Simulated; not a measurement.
`[CH3][Zn-]1[O]C(C(F)(F)F)=CC(C(F)(F)F)=[O+]1` + `BCB(O)F` → `B[CH2][Zn][CH3]` + `O[B-]1(F)OC(C(F)(F)F)=CC(C(F)(F)F)=[O+]1`  (redistribution)

Computed with an electronic-structure code on PBE0-D4/def2-TZVP structures; ΔE is electronic, products minus reactants. CBS: MP2 limit from def2 TZ/QZ plus the TZ coupled-cluster correction, frozen cores. Functionals use def2-TZVPP. Scalar relativity is left out up to krypton. Each species was taken in one conformer, which may not be the lowest.

`[CH3][Zn-]1[O]C(C(F)(F)F)=CC(C(F)(F)F)=[O+]1`:

Cartesian coordinates in Å:
```
C -1.017 1.247 3.475
Zn -0.502 0.616 1.717
O 0.285 -1.057 1.006
C 0.557 -1.296 -0.194
C 1.161 -2.694 -0.414
F 0.308 -3.626 0.004
F 1.440 -2.935 -1.695
F 2.289 -2.815 0.283
C 0.378 -0.464 -1.294
C -0.162 0.812 -1.160
C -0.332 1.679 -2.419
F -1.615 1.995 -2.581
F 0.084 1.063 -3.525
F 0.364 2.807 -2.290
O -0.546 1.380 -0.111
H -0.175 1.180 4.166
H -1.831 0.638 3.873
H -1.350 2.285 3.431
H 0.664 -0.815 -2.272
```

`BCB(O)F`:

Z-matrix (Å, degrees):
```
C
B 1 1.583
B 1 1.544 2 106.5
H 1 1.090 2 108.6 3 123.6
H 1 1.097 2 105.6 3 -117.8
F 2 1.328 1 119.7 3 -109.3
O 2 1.352 1 124.5 3 70.0
H 3 1.200 1 119.9 2 -78.0
H 3 1.196 1 121.7 2 98.6
H 7 0.959 2 113.7 1 -1.4
```

`B[CH2][Zn][CH3]`:

```xyz
11

B     1.485    0.508   -1.356
C     1.196    1.206   -0.063
Zn   -0.312   -0.039    0.372
C    -1.792   -1.156    0.935
H     0.905    0.814   -2.364
H     2.223   -0.441   -1.393
H     1.860    1.073    0.795
H     0.699    2.179   -0.062
H    -1.439   -2.151    1.219
H    -2.515   -1.271    0.124
H    -2.310   -0.721    1.793
```

`O[B-]1(F)OC(C(F)(F)F)=CC(C(F)(F)F)=[O+]1`:

```xyz
18

O    -1.023    1.175    2.180
B    -0.158    1.517    1.151
F     0.382    2.757    1.135
O     1.005    0.500    1.135
C     0.990   -0.539    0.419
C     2.131   -1.513    0.716
F     2.046   -2.599   -0.050
F     3.300   -0.926    0.484
F     2.089   -1.892    1.987
C     0.067   -0.794   -0.580
C    -0.822    0.233   -0.847
C    -1.793    0.159   -2.026
F    -1.686   -1.005   -2.663
F    -3.041    0.290   -1.598
F    -1.532    1.135   -2.889
O    -0.893    1.309   -0.192
H    -1.156    1.889    2.805
H     0.093   -1.695   -1.167
```

CCSD(T)/CBS gives +18.9 kJ/mol.

(1) Another level gave +7.2 kJ/mol. Which?
A. PBE-D4/def2-TZVPP
B. r2SCAN-D4/def2-TZVPP
C. HF/def2-TZVPP
D. ωB97X-V/def2-TZVPP

Largest T1 diagnostic among the species: 0.015.

Results:

(1) B. r2SCAN-D4 7.2, PBE-D4 -0.5, ωB97X-V 17.3, HF/def2-TZVPP 53.4 kJ/mol.

From PBE to PBE0 (25 % exact exchange), in def2-TZVPP and without D4, ΔE moves by +5.6 kJ/mol. In def2-TZVPP, CCSD(T) changes the Hartree–Fock value by −43.6 kJ/mol (the triples alone add −6.5 kJ/mol) and MP2 by −50.6 kJ/mol.

Wall times of runs on species here (10 to 19 atoms): PBE0-D4/def2-TZVPP single point (4 runs), 2.1 to 4.1 s each on 2 to 11 threads, plus one NVIDIA H100 GPU for 2 of the runs; PBE-D4/def2-TZVPP single point (4 runs), 1.9 to 4 s each on 2 to 11 threads, plus one NVIDIA H100 GPU for 2 of the runs; r2SCAN-D4/def2-TZVPP single point (4 runs), 3.1 to 4 s each on 2 to 11 threads, plus one NVIDIA H100 GPU for 2 of the runs; PBE0-D4/def2-TZVP relaxation (4 runs), 17 to 65 s each on 2 to 11 threads, plus one NVIDIA H100 GPU for 2 of the runs; CCSD(T)/def2-TZVPP single point (2 runs), 84 to 95 s each on 2 to 11 threads, plus one NVIDIA H100 GPU for one of the runs; PBE0-D4/def2-TZVP vibrational analysis, 1.7 min on 2 threads. They ran on various AMD EPYC and Intel Xeon processors. The hosts were shared, and the program was a development build.
